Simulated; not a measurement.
Initial-state core-level shifts of the fermium ion Fm3+ when its valence configuration changes from [Rn] 5f11. All-electron calculation, scalar-relativistic Kohn-Sham, SCAN, spin-polarised, spherical densities, finite nucleus; open shells are filled with parallel spins first (spin-orbit coupling, left out, can overturn this in heavy ions); meta-GGA in the generalised Kohn-Sham scheme; Fermi nuclear charge, rms radius 5.89 fm (estimated from 0.836 A^(1/3) + 0.57 fm). Program: a radial shooting solver on a logarithmic mesh with Libxc functionals. Shifts are changes of the shell-averaged eigenvalues in eV (positive: less bound); the change of the density at the nucleus, which sets a Mossbauer isomer shift, is in e/bohr^3, on a base of 1.367e+07.

valence                   1s       4p       4f       5p  density at nucleus
5f9 6d2              -11.829  -13.037  -13.126  -12.384                +378
5f10 7p1              -9.573  -10.160  -10.201   -9.834                +203
5f9.5 7s0.5 7p1      -13.690  -14.599  -14.664  -14.062                +626
5f9 6d1 7s0.5 7p0.5  -14.867  -16.094  -16.183  -15.385                +726
5f9 6d1.5 7p0.5      -13.765  -14.981  -15.069  -14.304                +385
5f10.5 6d0.5          -2.872   -3.155   -3.175   -3.020                 +91

Cost: 7 timed runs behind this took 0.41 to 0.46 s of wall time each (median 0.43 s), on one thread of Arm Neoverse N1. The hosts were shared, so the times are rough.
